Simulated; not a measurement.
`C=[C]([GaH2])[GaH][F]` + H–F → `[F][GaH][F]` + `C=[CH][GaH2]` at 600 K and 1 bar (ligand exchange at a Ga–C bond).

Computed with an electronic-structure code on PBE0-D4/def2-TZVP structures; ΔE is electronic, products minus reactants. CCSD(T)/CBS is the MP2 limit (def2-TZVPP, def2-QZVPP) plus CCSD(T) − MP2 in def2-TZVPP, frozen cores. This one scheme is used for every species. For Ga outer-core shells are correlated without core-valence functions, which leaves a few kJ/mol of doubt a bond. Scalar relativity is left out up to krypton. Each species was taken in one conformer, which may not be the lowest.

| species | CCSD(T)/CBS energy (Eh) | H − E (kJ/mol) | S (J/(mol·K)) |
| --- | --- | --- | --- |
| `C=[C]([GaH2])[GaH][F]` | -4026.78419 | 210.8 | 490.4 |
| H–F | -100.39570 | 42.3 | 194.0 |
| `[F][GaH][F]` | -2124.20216 | 61.3 | 323.0 |
| `C=[CH][GaH2]` | -2003.00582 | 189.2 | 364.0 |

H − E and S are ideal-gas, rigid-rotor, harmonic terms from PBE0-D4/def2-TZVP, for one conformer and one mirror image of each species. 1 Eh = 2625.50 kJ/mol, R = 8.31446 J/(mol·K).

Q: By hand: ΔE, ΔH, ΔS and ΔG.

A: ΔE = (-2124.20216) + (-2003.00582) − (-4026.78419) − (-100.39570) = -0.02809 Eh = -73.8 kJ/mol. Δ(H − E) = 61.3 + 189.2 − 210.8 − 42.3 = -2.6, so ΔH = -76.4 kJ/mol. ΔS = 323.0 + 364.0 − 490.4 − 194.0 = 2.6 J/(mol·K). ΔG = -76.4 − 600 × (2.6)/1000 = -78.0 kJ/mol.

Q: By hand: the equilibrium constant, and the temperature at which ΔG would vanish if ΔH and ΔS stayed fixed.

A: log₁₀ K = −ΔG/(RT ln 10) = 6.8. ΔH and −TΔS have one sign here, so there is no such temperature.

The number of gas molecules stays the same, so ΔS is small and ΔH decides. A doubt of 5 kJ/mol in ΔE shifts log₁₀ K by 0.4 here. Other conformers and mirror images would add mixing entropy, several J/(mol·K) or more a flexible species. Modes under 60 cm⁻¹, often nearly free rotors, make the harmonic entropy too high. These are equilibria of isolated gas molecules and say nothing of rates. Largest T1 diagnostic: 0.015 (customary marks: 0.02 for closed shells, 0.045 for open ones).

ΔS is within the doubt of such terms, so its sign, and with it that verdict, could turn.

Wall-clock times of runs on species here (2 to 10 atoms): PBE0-D4/def2-TZVPP single point (4 runs), 0.15 to 6.5 s each on 2 to 4 threads; PBE0-D4/def2-TZVP relaxation (4 runs), 0.76 to 23 s each on 2 to 4 threads, plus one NVIDIA H100 GPU for one of the runs; MP2/def2-QZVPP single point (2 runs), 9 to 9.5 s each on 2 to 4 threads, plus one NVIDIA H100 GPU for one of the runs; PBE0-D4/def2-TZVP vibrational analysis (4 runs), 1.2 to 59 s each on 2 to 4 threads, plus one NVIDIA H100 GPU for one of the runs. They ran on AMD EPYC 7R13 or Arm Neoverse V2 (where recorded). Some hosts and some GPUs were shared, and the program was a development build.
